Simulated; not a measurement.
Dispersion coefficients C6 (hartree bohr^6) between ground-configuration atoms and ions, from the Casimir-Polder integral (3/pi) of alpha_A(iw) alpha_B(iw). Calculated with a radial shooting solver on a logarithmic mesh with Libxc functionals: scalar-relativistic Kohn-Sham, LDA (Slater exchange, Perdew-Wang correlation), spin-unpolarised, spherical densities, finite nucleus; Fermi nuclear charge, rms radius of each element as measured or else 0.836 A^(1/3) + 0.57 fm. Response by self-consistent Sternheimer equations with the Hartree and adiabatic LDA kernel, the relativistic mass of each level held fixed and spin-orbit coupling left out. For heavy and open-shell atoms this level of theory can miss by tens of per cent.

C6     Sg3+   Sm3+   Se3+     Sn     No     Te
Sg3+  73.08
Sm3+  51.60  36.85
Se3+  39.87  27.89  22.22
Sn    191.6  127.2  110.5  688.4
No    252.6  166.1  145.4  951.6   1337
Te    167.1  112.9  95.82  551.8  746.4  456.0

Static polarisabilities (bohr^3): Sg3+ ([Rn] 5f14 6d3) 10.81, Sm3+ ([Xe] 4f5) 6.454, Se3+ ([Ar] 3d10 4s2 4p1) 6.318, Sn ([Kr] 4d10 5s2 5p2) 63.35, No ([Rn] 5f14 7s2) 101.3, Te ([Kr] 4d10 5s2 5p4) 41.33. The combination rule 2 Ca Cb / ((alpha_b/alpha_a) Ca + (alpha_a/alpha_b) Cb) gives 148.5 for Sm3+-No, against 166.1 from the integral.

Cost: 6 timed runs behind this took 0.51 to 1.4 s of wall time each (median 0.81 s), on one thread (processor not recorded).
